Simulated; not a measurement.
Harmonic frequencies (cm⁻¹) at PBE0-D4/def2-TZVP from the program: 65, 130, 174, 256, 276, 294, 350, 610, 692, 745, 824, 874, 953, 968, 1000, 1055, 1212, 1256, 1271, 1411, 1442, 1494, 1496, 1541, 3050, 3055, 3090, 3097, 3127, 3134.

Each molecule was computed in one conformer, which needn't be the lowest.

**Question.** Which molecule is it?
A. `[CH3][AlH][O][SiH2]O`
B. `CC[Si]1(F)C=N1`
C. `C[Si](C)(F)C#N`
D. `NC1(F)C=C[SiH2]1`

**Answer.** B.

Wall-clock times of runs on species here: PBE0-D4/def2-TZVP vibrational analysis (4 runs), 2.3 to 4 min each. They ran on 4 threads of various Arm Neoverse and Intel Xeon processors (where recorded). Some shared hosts; development build.
